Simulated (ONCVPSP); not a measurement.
## An odd input for ONCVPSP 4.0.1 (nobelium)

Command:

```bash
oncvpsp.x < No.dat > No.out
```

Input:

```
# ATOM AND REFERENCE CONFIGURATION
# atsym  z   nc   nv     iexc    psfile
  No 102.00   13    5        4      upf
#
#   n    l    f
    1    0    2.00
    2    0    2.00
    2    1    6.00
    3    0    2.00
    3    1    6.00
    3    2   10.00
    4    0    2.00
    4    1    6.00
    4    2   10.00
    4    3   14.00
    5    0    2.00
    5    1    6.00
    5    2   10.00
    5    3   13.50
    6    0    2.00
    6    1    6.00
    6    2    0.50
    7    0    2.00
#
# PSEUDOPOTENTIAL AND OPTIMIZATION
# lmax
    3
#
#   l,   rc,      ep,       ncon, nbas, qcut
    0    2.30    0.00    5    8    4.40
    1    2.50    0.00    4    9    4.40
    2    3.05    0.00    5   10    5.90
    3    0.95    0.00    3    6   40.00
#
# LOCAL POTENTIAL
# lloc, lpopt,  rc(5),   dvloc0
    4    5    0.90    6.00
#
# VANDERBILT-KLEINMAN-BYLANDER PROJECTORs
# l, nproj, debl
    0    2    1.10
    1    3    1.00
    2    2    2.00
    3    2    3.40
#
# MODEL CORE CHARGE
# icmod, fcfact, rcfact
    3    5.75    1.65
#
# LOG DERIVATIVE ANALYSIS
# epsh1, epsh2, depsh
   -4.00    5.00    0.02
#
# OUTPUT GRID
# rlmax, drl
    6.00    0.01
#
# TEST CONFIGURATIONS
# ncnf
    4
# nvcnf
#   n    l    f
    5
    5    3   14.00
    6    0    2.00
    6    1    6.00
    6    2    0.00
    7    0    2.00
#
    5
    5    3   14.00
    6    0    2.00
    6    1    6.00
    6    2    0.00
    7    0    1.00
#
    5
    5    3   14.00
    6    0    2.00
    6    1    6.00
    6    2    0.00
    7    0    0.00
#
    5
    5    3   13.00
    6    0    2.00
    6    1    6.00
    6    2    1.00
    7    0    1.00
#
```

Output (end):

```

Calculating optimized projector #   1

 for l=   2

    Fraction of norm inside rc  0.454315
    Optimizing pswf for qcut=   5.90 a_B^-1,  ecut=  17.43 Ha
    Residual kinetic energy error=  2.59D-09 Ha

    Energy error per electron        Cutoff
         Ha          eV             Ha
         0.01000     0.27211        4.61
         0.00100     0.02721        6.76
         0.00010     0.00272        8.58
         0.00001     0.00027       10.26

Calculating optimized projector #   2

 for l=   2

    Fraction of norm inside rc  0.199601
    Optimizing pswf for qcut=   5.90 a_B^-1,  ecut=  17.43 Ha
    Residual kinetic energy error=  9.38D-09 Ha

    Energy error per electron        Cutoff
         Ha          eV             Ha
         0.01000     0.27211        6.38
         0.00100     0.02721        8.31
         0.00010     0.00272        9.80
         0.00001     0.00027       10.94

   Wellstate for l =  3  n =  7
     eigenvalue =   3.0859
     asymptotic potential =   3.5859
     half-point radius =  3.0822

Calculating optimized projector #   1

 for l=   3

    Fraction of norm inside rc  0.513037
    Optimizing pswf for qcut=  40.00 a_B^-1,  ecut= 800.00 Ha
    Residual kinetic energy error= -4.79-310 Ha
 ERROR pspot:  first pseudo wave function has node,          program will stop
 ERROR pspot: try changing psp parameters for this l
```

Q: This input was made by a single change from one that runs to its end. What was changed?

A: The change: qcut of l = 3 set to 40.00. The program stops during the generation: "ERROR pspot: first pseudo wave function has node, program will stop". Messages: WARNING scattering state with energy 0.25000000; WARNING wellstate: negative energy specified for n= 7 l= 1; WARNING will be used for the first projector.

Cost: of two timed runs behind this (1 unconverged or failed), the shorter lasted 3.1 s of wall time and the longer 11 s, on one thread (processor not recorded).
